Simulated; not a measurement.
Relaxation of [ZrF3]+ (intended: SMILES [F][Zr+]([F])[F]; all coordinates scaled by 0.88). Method: PBE0/def2-TZVP with def2 ECPs, restricted as run.

Input:
```yaml
crystal:
  periodic: [false, false, false]
  atoms:
    - { symbol: Zr, position_ang: [0.0444, 0.4301, 0.141] }
    - { symbol: F, position_ang: [1.4754, -0.2582, -0.1505] }
    - { symbol: F, position_ang: [-0.7148, -0.4824, 1.2381] }
    - { symbol: F, position_ang: [-0.8049, 0.3106, -1.2287] }
basis:
  gaussian: { orbitals: def2-TZVP }
hamiltonian:
  xc: pbe0
total_charge: 1
magnetization:
  spin_polarized: false
relax:
  f_tol: 0.004
  max_steps: 150
  escape_saddle: false
```

Output:

```
[...]
integrals: 0.05 GiB planned
867 factors; their error is unknown
mean field: 0.45 GiB planned
mean field evaluation 1: about -9403.7495 eV, gradient 1.1e2 eV
mean field evaluation 2: about -9352.4767 eV, gradient 2.2e2 eV
mean field evaluation 4: about -9420.6168 eV, gradient 4.3e0 eV
mean field evaluation 8: about -9420.6478 eV, gradient 1.3e-1 eV
mean field evaluation 16: about -9420.7081 eV, gradient 2.4e-4 eV
mean field -9420.70813938 eV, -346.2046385370 hartree, gradient 6.6e-6 eV, S^2 0.000000; 0 other end points of the search recorded, 0 dependent functions left out
the calculation of the forces begins
reference -9420.70817490 eV, -346.2046398421 hartree; 19, 19 occupied and 114, 114 virtual orbitals, 867 factors
relax step   1: F+E_penalty+E_count = -9420.70813938 eV  Δ(F+E_penalty+E_count) = +0.000e0 eV  max|allowed force component| = 1.570e1 eV/Å  Δτ_max = 0.0000 Å  (28 SCF iters, accepted)
these checks for a lower state are left out or cut short: starts, cluster_reference, orbital_swaps, neighbouring_geometries, increment
integrals: 0.05 GiB planned
867 factors; their error is unknown
mean field: 0.43 GiB planned
mean field -9424.52301001 eV, -346.3448324466 hartree, gradient 8.2e-6 eV, S^2 0.000000; 0 other end points of the search recorded, 0 dependent functions left out
the calculation of the forces begins
reference -9424.52305400 eV, -346.3448340635 hartree; 19, 19 occupied and 114, 114 virtual orbitals, 867 factors
relax step   2: F+E_penalty+E_count = -9424.52301001 eV  Δ(F+E_penalty+E_count) = -3.815e0 eV  max|allowed force component| = 1.768e0 eV/Å  Δτ_max = 0.1504 Å  (33 SCF iters, accepted)
these checks for a lower state are left out or cut short: starts, cluster_reference, orbital_swaps, neighbouring_geometries, increment
integrals: 0.05 GiB planned
867 factors; their error is unknown
mean field: 0.43 GiB planned
mean field evaluation 32: about -9424.6579 eV, gradient 5.4e-4 eV
mean field -9424.65790721 eV, -346.3497898276 hartree, gradient 1.5e-5 eV, S^2 0.000000; 0 other end points of the search recorded, 0 dependent functions left out
the calculation of the forces begins
reference -9424.65795303 eV, -346.3497915114 hartree; 19, 19 occupied and 114, 114 virtual orbitals, 867 factors
relax step   3: F+E_penalty+E_count = -9424.65790721 eV  Δ(F+E_penalty+E_count) = -1.349e-1 eV  max|allowed force component| = 2.884e-1 eV/Å  Δτ_max = 0.0633 Å  (36 SCF iters, accepted)
these checks for a lower state are left out or cut short: starts, cluster_reference, orbital_swaps, neighbouring_geometries, increment
integrals: 0.05 GiB planned
867 factors; their error is unknown
mean field: 0.42 GiB planned
mean field -9424.66694500 eV, -346.3501219601 hartree, gradient 8.1e-6 eV, S^2 0.000000; 0 other end points of the search recorded, 0 dependent functions left out
the calculation of the forces begins
reference -9424.66699117 eV, -346.3501236568 hartree; 19, 19 occupied and 114, 114 virtual orbitals, 867 factors
relax step   4: F+E_penalty+E_count = -9424.66694500 eV  Δ(F+E_penalty+E_count) = -9.038e-3 eV  max|allowed force component| = 4.362e-2 eV/Å  Δτ_max = 0.0306 Å  (29 SCF iters, accepted)
these checks for a lower state are left out or cut short: starts, cluster_reference, orbital_swaps, neighbouring_geometries, increment
integrals: 0.05 GiB planned
867 factors; their error is unknown
mean field: 0.42 GiB planned
mean field -9424.66761062 eV, -346.3501464213 hartree, gradient 1.3e-5 eV, S^2 0.000000; 0 other end points of the search recorded, 0 dependent functions left out
the calculation of the forces begins
reference -9424.66765685 eV, -346.3501481201 hartree; 19, 19 occupied and 114, 114 virtual orbitals, 867 factors
relax step   5: F+E_penalty+E_count = -9424.66761062 eV  Δ(F+E_penalty+E_count) = -6.656e-4 eV  max|allowed force component| = 3.825e-3 eV/Å  Δτ_max = 0.0153 Å  (30 SCF iters, accepted)
integrals: 0.05 GiB planned
867 factors; their error is unknown
mean field: 0.42 GiB planned
mean field evaluation 64: about -9424.6676 eV, gradient 1.8e-3 eV
mean field -9424.66761062 eV, -346.3501464213 hartree, gradient 1.5e-5 eV, S^2 0.000000; 1 other end points of the search recorded, 0 dependent functions left out
the calculation of the forces begins
reference -9424.66765685 eV, -346.3501481201 hartree; 19, 19 occupied and 114, 114 virtual orbitals, 867 factors
Total energy: -9424.66765685 eV, -346.3501481201 hartree
Atom 0 at     0.042083     0.422824     0.134680 Å, force     0.000391     0.003825     0.001166 eV/Å
Atom 1 at     1.713619    -0.276495    -0.158647 Å, force     0.000969    -0.001360    -0.000455 eV/Å
Atom 2 at    -0.819882    -0.534538     1.442194 Å, force    -0.000641    -0.001526     0.000520 eV/Å
Atom 3 at    -0.935720     0.388309    -1.418327 Å, force    -0.000719    -0.000939    -0.001231 eV/Å
Dipole moment:     0.093993     0.944919     0.301051 e Å
```

Vibrations at the relaxed geometry, end of the output:

```
these checks for a lower state are left out or cut short: stability, starts, cluster_reference, orbital_swaps, neighbouring_geometries, increment
integrals: 0.05 GiB planned
867 factors; their error is unknown
mean field: 0.42 GiB planned
mean field -9424.66753695 eV, -346.3501437137 hartree, gradient 9.9e-7 eV, S^2 0.000000; 0 other end points of the search recorded, 0 dependent functions left out
the calculation of the forces begins
reference -9424.66758321 eV, -346.3501454138 hartree; 19, 19 occupied and 114, 114 virtual orbitals, 867 factors
Total energy: -9424.66765691 eV, -346.3501481224 hartree
Atom 0 at     0.042083     0.422824     0.134680 Å, force     0.000405     0.003827     0.001148 eV/Å
Atom 1 at     1.713619    -0.276495    -0.158647 Å, force     0.000965    -0.001358    -0.000446 eV/Å
Atom 2 at    -0.819882    -0.534538     1.442194 Å, force    -0.000644    -0.001531     0.000522 eV/Å
Atom 3 at    -0.935720     0.388309    -1.418327 Å, force    -0.000726    -0.000938    -0.001225 eV/Å
Dipole moment:     0.093993     0.944919     0.301052 e Å
Vibrations: 137.80 180.87 180.91 766.40 769.41 769.42 cm⁻¹, zero-point energy 0.173876 eV
```

Outcome: the intended bonds are there; minimum. Bonds are judged by distance (1.2 times the sum of covalent radii, 1.32 for bridging hydrogen, 1.5 where pieces are held stiffly; atoms across a flat four-ring of two O, N, S or halogen bridges, and doubly bridged s-block atoms, are not joined).
